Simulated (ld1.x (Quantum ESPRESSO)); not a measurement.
Cutoff test, oxygen (O), PAW

ld1.x (Quantum ESPRESSO) 7.5 input, shortened:

```
&input
   title='O', zed=8., rel=1, dft='PW91', iswitch=3,
   config='[He] 2s2 2p2 3d-2'
 /
 &inputp
   pseudotype=3, lpaw=.true., tm=.true., lloc=-1, rcloc=1.30,
   nlcc=.true., new_core_ps=.true., rcore=0.55,
   which_augfun='BESSEL', rmatch_augfun=0.35
 /
5
2S  1  0   2.00   0.00  0.50  0.70  0.0
2S  1  0   0.00  -0.25  0.50  0.70  0.0
2P  2  1   2.00   0.00  1.35  1.80  0.0
2P  2  1   0.00   1.40  1.35  1.80  0.0
3D  3  2  -2.00   0.35  1.30  1.65  0.0
 &test
   configts(1)='2s2 2p2'
 /
```

The pseudo-atom Hamiltonian at the reference potential is diagonalised in spherical Bessel functions j_l(qr) that vanish at 20 bohr, with q² up to the cutoff. All-electron valence levels (Ry): 2s -4.2941, 2p -3.1875.

Question: How do the lowest levels (Ry) of each channel move with the cutoff, and are there ghosts?

Answer:

```csv
cutoff (Ry),s #1,s #2,p #1,p #2,d #1,d #2,f #1,f #2,Σ f·Δε (mRy)
8,-4.0844,-1.0270,-1.5248,-0.5018,-0.5672,-0.2907,-0.2532,-0.1388,3745.1
18,-4.1352,-1.0425,-3.1649,-0.8332,-0.5798,-0.2949,-0.2532,-0.1388,363.3
35,-4.2158,-1.0561,-3.1873,-0.8366,-0.5816,-0.2956,-0.2532,-0.1388,157.2
50,-4.2715,-1.0659,-3.1875,-0.8366,-0.5816,-0.2956,-0.2532,-0.1388,45.4
80,-4.2928,-1.0701,-3.1875,-0.8366,-0.5816,-0.2956,-0.2532,-0.1388,2.8
120,-4.2937,-1.0704,-3.1875,-0.8366,-0.5816,-0.2956,-0.2532,-0.1388,0.9
400,-4.2942,-1.0704,-3.1875,-0.8366,-0.5816,-0.2956,-0.2532,-0.1388,0.0
```

Result: no extra level below or beside the all-electron valence levels (s, p, d, f tested); 10 mRy is reached at 70 Ry and 1 mRy at 100 Ry.

Test run stopped at test 5 of 7 (negative rho).

Time and hardware: the calculation behind this took 0.88 s on one thread (processor not recorded).
